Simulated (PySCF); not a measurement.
B(H)3(CO) (CH3BO), SMILES B.[C-]#[O+] (of its parts, which are bonded in the computed structure), neutral, multiplicity 1.

Geometry: PBE-D3(BJ)/def2-TZVP. The isomer is the one that the SMILES or the coordinates give; other isomers of the formula were not compared.

Calculation: TDDFT-B3LYP/def2-SVPD run with PySCF.

Vertical excitations; the highest root listed may be one member of a degenerate set.  State labels are in the subgroup Cs.

Computed excitation energies, oscillator strengths and character:
```json
[
 {"state": "S1", "symmetry": "A\"", "energy (eV)": "6.05", "λ (nm)": "205", "f": "0.000", "main pairs": "HOMO−1→LUMO 50 %, HOMO→LUMO+1 50 %"},
 {"state": "S2", "symmetry": "A\"", "energy (eV)": "6.32", "λ (nm)": "196", "f": "0.013", "main pairs": "HOMO→LUMO+1, HOMO−1→LUMO (degenerate set)"},
 {"state": "S3", "symmetry": "A'", "energy (eV)": "6.32", "λ (nm)": "196", "f": "0.013", "main pairs": "HOMO−1→LUMO+1, HOMO→LUMO (degenerate set)"},
 {"state": "S4", "symmetry": "A'", "energy (eV)": "8.07", "λ (nm)": "154", "f": "0.605", "main pairs": "HOMO−1→LUMO+1 48 %, HOMO→LUMO 48 %"},
 {"state": "S5", "symmetry": "A\"", "energy (eV)": "8.20", "λ (nm)": "151", "f": "0.039", "main pairs": "HOMO−2→LUMO (degenerate set)"},
 {"state": "S6", "symmetry": "A'", "energy (eV)": "8.20", "λ (nm)": "151", "f": "0.039", "main pairs": "HOMO−2→LUMO+1 (degenerate set)"},
 {"state": "S7", "symmetry": "A'", "energy (eV)": "8.59", "λ (nm)": "144", "f": "0.062", "main pairs": "HOMO−1→LUMO+2 (degenerate set)"},
 {"state": "S8", "symmetry": "A\"", "energy (eV)": "8.59", "λ (nm)": "144", "f": "0.062", "main pairs": "HOMO→LUMO+2 (degenerate set)"},
 {"state": "S9", "symmetry": "A\"", "energy (eV)": "9.81", "λ (nm)": "126", "f": "0.000", "main pairs": "HOMO−3→LUMO 50 %, HOMO−4→LUMO+1 50 %"},
 {"state": "S10", "symmetry": "A\"", "energy (eV)": "9.93", "λ (nm)": "125", "f": "0.030", "main pairs": "HOMO→LUMO+3 98 %"},
 {"state": "T1", "symmetry": "A'", "energy (eV)": "5.44", "λ (nm)": "228", "f": "0", "main pairs": "HOMO−1→LUMO+1 50 %, HOMO→LUMO 50 %"},
 {"state": "T2", "symmetry": "A\"", "energy (eV)": "5.69", "λ (nm)": "218", "f": "0", "main pairs": "HOMO−1→LUMO, HOMO→LUMO+1 (degenerate set)"},
 {"state": "T3", "symmetry": "A'", "energy (eV)": "5.69", "λ (nm)": "218", "f": "0", "main pairs": "HOMO→LUMO, HOMO−1→LUMO+1 (degenerate set)"},
 {"state": "T4", "symmetry": "A\"", "energy (eV)": "6.04", "λ (nm)": "205", "f": "0", "main pairs": "HOMO→LUMO+1 50 %, HOMO−1→LUMO 50 %"}
]
```
Triplets are in the Tamm–Dancoff approximation, which puts them higher than full response would, so one can lie above its singlet here.
